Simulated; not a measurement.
Polarisabilities and homonuclear dispersion coefficients (atomic units). Level of theory: scalar-relativistic Kohn-Sham, LDA (Slater exchange, VWN5 correlation), spin-unpolarised, spherical densities, finite nucleus; Fermi nuclear charge, rms radius of each element as measured or else 0.836 A^(1/3) + 0.57 fm (a radial shooting solver on a logarithmic mesh with Libxc functionals). Response by self-consistent Sternheimer equations with the Hartree and adiabatic LDA kernel, the relativistic mass of each level held fixed and spin-orbit coupling left out. "Uncoupled" leaves out the induced potential. Quadrupole and octupole values are given only where no p, d or f shell is open.

species  configuration  alpha1 (bohr^3)  alpha1, uncoupled  alpha2 (bohr^5)  alpha3 (bohr^7)     C6     C8  recommended alpha1
Pd           [Kr] 4d10            30.04              49.45            607.2             5480  218.6   9467       26.14 +/- 0.1
Ag+          [Kr] 4d10            10.73              16.91            72.91            459.0  64.53   1475                   -
Cd2+         [Kr] 4d10            5.672              8.676            22.85            106.8  29.02  454.7                   -
In3+         [Kr] 4d10            3.539              5.325            10.00            36.87  15.69  188.1                   -
Sn4+         [Kr] 4d10            2.428              3.620            5.232            15.82  9.449  91.89                   -
Sb5+         [Kr] 4d10            1.772              2.627            3.060            7.795  6.115  49.97                   -
Te6+         [Kr] 4d10            1.351              1.995            1.931            4.230  4.167  29.30                   -
I7+          [Kr] 4d10            1.063              1.565            1.289            2.465  2.953  18.17                   -
Xe8+         [Kr] 4d10           0.8567              1.259           0.8970            1.517  2.157  11.77                   -

Recommended values: Schwerdtfeger and Nagle, table of static dipole polarisabilities (2023 update), measured or computed.

Run times: 9 timed runs behind this took 0.55 to 0.62 s of wall time each (median 0.56 s), on one thread (processor not recorded).
